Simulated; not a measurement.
No3+, 99 electrons, occupied as [Rn] 5f13 (the NIST ground configuration). All-electron calculation, scalar-relativistic Kohn-Sham, BLYP, spin-unpolarised, spherical densities, finite nucleus; Fermi nuclear charge, rms radius 5.9 fm (estimated from 0.836 A^(1/3) + 0.57 fm). Program: a radial shooting solver on a logarithmic mesh with Libxc functionals.

Normalised radial functions P(r) = r R(r), r in bohr:

r	6s	6p	5f
0.0008836	0.0911	0.0028	0.0000
0.001179	0.1062	0.0044	0.0000
0.001584	0.1223	0.0070	0.0000
0.002113	0.1373	0.0109	0.0000
0.002841	0.1497	0.0170	0.0000
0.00379	0.1555	0.0261	0.0000
0.005095	0.1501	0.0399	0.0000
0.006795	0.1277	0.0593	0.0001
0.009063	0.0827	0.0854	0.0002
0.01219	0.0096	0.1190	0.0006
0.01625	-0.0824	0.1538	0.0015
0.02185	-0.1764	0.1804	0.0042
0.02914	-0.2260	0.1773	0.0107
0.03918	-0.1798	0.1184	0.0270
0.05226	-0.0144	-0.0054	0.0621
0.07026	0.2141	-0.1655	0.1335
0.09371	0.3154	-0.2505	0.2517
0.125	0.1250	-0.1452	0.4106
0.168	-0.2768	0.1465	0.5540
0.2241	-0.4218	0.3458	0.5514
0.3013	0.0085	0.1497	0.2778
0.4019	0.5591	-0.3156	-0.2358
0.5404	0.4298	-0.4892	-0.7898
0.7207	-0.3880	-0.0397	-1.0696
0.969	-1.0523	0.6487	-0.9986
1.292	-1.0093	0.9629	-0.7256
1.724	-0.5708	0.8041	-0.4298
2.318	-0.1912	0.4307	-0.2021
3.091	-0.0377	0.1510	-0.0750
4.156	-0.0034	0.0291	-0.0184

6s: eigenvalue -93.886 eV, 5 radial nodes at r = 0.0126, 0.0533, 0.138, 0.300, 0.637 bohr, <r> = 1.19 bohr, 90 % of the charge inside 1.69 bohr. 6p: eigenvalue -54.483 eV, 4 radial nodes at r = 0.0517, 0.147, 0.332, 0.733 bohr, <r> = 1.51 bohr, 90 % of the charge inside 2.18 bohr. 5f: eigenvalue -36.492 eV, 1 radial node at r = 0.356 bohr, <r> = 1.01 bohr, 90 % of the charge inside 1.60 bohr.

The calculation behind this took 0.22 s on one thread (processor not recorded).
